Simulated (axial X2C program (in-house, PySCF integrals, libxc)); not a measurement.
**Worked dissociation energy of NaFr⁺: HF, 2c**

Calculated with an in-house all-electron X2C program for linear molecules (integrals from PySCF). Two-component (2c) means X2C with spin–orbit coupling and atomic mean-field two-electron Coulomb and Gaunt terms. Basis: Fr dyall-cv3z [16s18p12d6f1g], Na dyall-cv3z [9s8p5d2f] (cores contracted in-house); Gaussian nuclei, density fitting, unrestricted open shells. Masses: Fr 223.020 u, Na 22.990 u.

Molecular state: Ω = 1/2 (⟨Sz⟩ = 0.50, ⟨Lz⟩ = 0.00 at HF).

- E(Fr+) (2M_J = 0): -24273.875949 hartree
- E(Na) (2M_J = 1): -162.053118 hartree
- E(NaFr⁺) at Re: -24435.940716 hartree
- ωe: 58.9 cm⁻¹
- ωexe: 0.269 cm⁻¹

**Question.** Work out De and D0.

**Answer.** De = -24273.875949 + (-162.053118) − (-24435.940716) = 0.01165 hartree = 0.317 eV. The zero-point energy is ωe/2 − ωexe/4 = 29 cm⁻¹ = 0.004 eV, so D0 = 0.313 eV.

The state is one determinant whose occupation by symmetry is held fixed; it was picked as the lowest of a PBE0 search that is not exhaustive. De is counted from the lowest determinant-based energies of the atoms at the same level, without counterpoise correction.

Hartree–Fock lacks correlation and underbinds, often by eV.

Each atomic determinant is the lowest at this level and need not be a pure J level. Totals compare only within one Hamiltonian and basis.

Time and hardware: the run behind this (2 atoms in its input) needed 13 s of wall time on one thread of Arm Neoverse V1. The host was shared, so the time is rough.
